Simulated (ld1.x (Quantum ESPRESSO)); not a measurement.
Scattering properties, ultrasoft potential for phosphorus (P)

- Element: phosphorus (P)
- Generator: ld1.x (Quantum ESPRESSO) 7.5
- Type: ultrasoft
- Functional: LDA (PZ)
- Relativity: scalar-relativistic
- Frozen core: [Ne]
- Valence charge: 5
- Reference configuration: 3s2 3p3
- Partial waves: 3s (bound): rcut 1.40, rcutus 1.80 bohr; 3s channel at 1.75 Ry: rcut 1.40, rcutus 1.80 bohr; 3p (bound): rcut 1.95, rcutus 2.10 bohr; 3p channel at 0.35 Ry: rcut 1.95, rcutus 2.10 bohr; 3d channel at 0.3 Ry: rcut 1.35, rcutus 1.80 bohr; 3d channel at 1.7 Ry: rcut 1.35, rcutus 1.80 bohr
- Local potential: all-electron potential smoothed inside 1.76 bohr (lloc = -2)
- Core correction: none
- Augmentation charge: PSQ, radius 1.05 bohr

The phase is arctan(r·u′/u) with u = r·R(r), unwrapped; energies in Ry, scanned from -3 to 5 Ry. A pole is an energy at which the radial function vanishes at the test radius. The pseudo phase is shifted by a multiple of π to meet the all-electron one at the reference energy, and phase errors are pseudo minus all-electron; the curves can meet again beyond the range given. Levels narrower than the energy grid can be missing from the lists of poles.

| channel | radius (bohr) | reference energy (Ry) | poles, all-electron | poles, pseudo | unbroken range about the reference energy with phases within 0.05 rad | phase error 1 Ry above the reference energy (rad) |
| --- | --- | --- | --- | --- | --- | --- |
| s | 2.31 | -1.03 | 0.15 | 0.15 | the whole range | -0.000 |
| p | 2.31 | -0.41 | 1.14 | 1.14 | below 4.3 | -0.000 |
| d | 2.31 | 0.30 | 2.31 | 2.31 | the whole range | +0.000 |

Phases in the d channel:

```
E (Ry)  all-electron  pseudo
 -3.00         1.326   1.326
 -2.76         1.316   1.316
 -2.52         1.305   1.305
 -2.28         1.292   1.292
 -2.04         1.278   1.278
 -1.80         1.261   1.261
 -1.56         1.240   1.240
 -1.32         1.215   1.215
 -1.08         1.185   1.185
 -0.84         1.145   1.145
 -0.60         1.093   1.093
 -0.36         1.020   1.020
 -0.12         0.910   0.910
  0.12         0.733   0.733
  0.36         0.425   0.425
  0.60        -0.084  -0.084
  0.84        -0.642  -0.642
  1.08        -1.016  -1.016
  1.32        -1.230  -1.230
  1.56        -1.361  -1.361
  1.80        -1.449  -1.449
  2.04        -1.513  -1.513
  2.28        -1.565  -1.565
  2.52        -1.608  -1.608
  2.76        -1.647  -1.647
  3.00        -1.684  -1.684
  3.24        -1.722  -1.721
  3.48        -1.762  -1.762
  3.72        -1.808  -1.807
  3.96        -1.865  -1.863
  4.20        -1.938  -1.934
  4.44        -2.040  -2.032
  4.68        -2.196  -2.180
  4.92        -2.455  -2.421
```

Timing: the run behind this took 1 s (wall time) on one thread (processor not recorded).
